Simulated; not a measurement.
Cr3+, 21 electrons, occupied as [Ne] 3s2 3p4 3d3 4f2 (not the ground configuration).

Calculated with a radial shooting solver on a logarithmic mesh with Libxc functionals: scalar-relativistic Kohn-Sham, r2SCAN, spin-polarised, spherical densities, finite nucleus; open shells are filled with parallel spins first; meta-GGA in the generalised Kohn-Sham scheme; Fermi nuclear charge, rms radius 3.6452 fm.

Energy parts (Ry):
| part | energy |
|---|---|
| total | -2085.62314 |
| kinetic | 2107.21043 |
| electron-nucleus | -4878.21090 |
| Hartree | 778.80486 |
| exchange-correlation | -93.42752 |

Orbitals (lengths in bohr, moments of r in powers of bohr; <r^-3> diverges for s and p1/2):
orbital  occ.  eigenvalue (Ry)   <r^-3>       <r^4>     <r^2>      <r>
1s up       1        -439.5998        -  0.00007614  0.005435  0.06356
1s down     1        -439.5007        -  0.00007607  0.005433  0.06355
2s up       1        -55.16884        -     0.01794    0.1010   0.2924
2s down     1        -54.95751        -     0.01762    0.1004   0.2916
2p up       3        -47.18238    363.2     0.01408   0.08288   0.2595
2p down     3        -46.95372    364.2     0.01380   0.08231   0.2588
3s up       1        -10.71547        -       1.092    0.8393   0.8566
3s down     1         -9.92718        -       1.167    0.8640   0.8685
3p up       3         -8.43747    50.09       1.370    0.9172   0.8889
3p down     1         -7.66096    48.18       1.487    0.9499   0.9036
3d up       3         -4.88912    5.050       2.258     1.081   0.9475
3d down     0         -4.14007    4.974       2.613     1.145   0.9704
4f up       2         -0.98273  0.05590       367.0     15.37    3.683

The highest occupied level is 4f up at -13.371 eV. The configuration is held as typed, so some empty levels lie below it. The electron density at the nucleus is 1.151e+04 e/bohr^3 (large components only). Spin moment in Bohr magnetons: 7. The spin density at the nucleus is 0.047 e/bohr^3 (1s -1.525, 2s -1.330, 3s 2.902).

The calculation behind this took 0.12 s of wall time on one thread (processor not recorded).
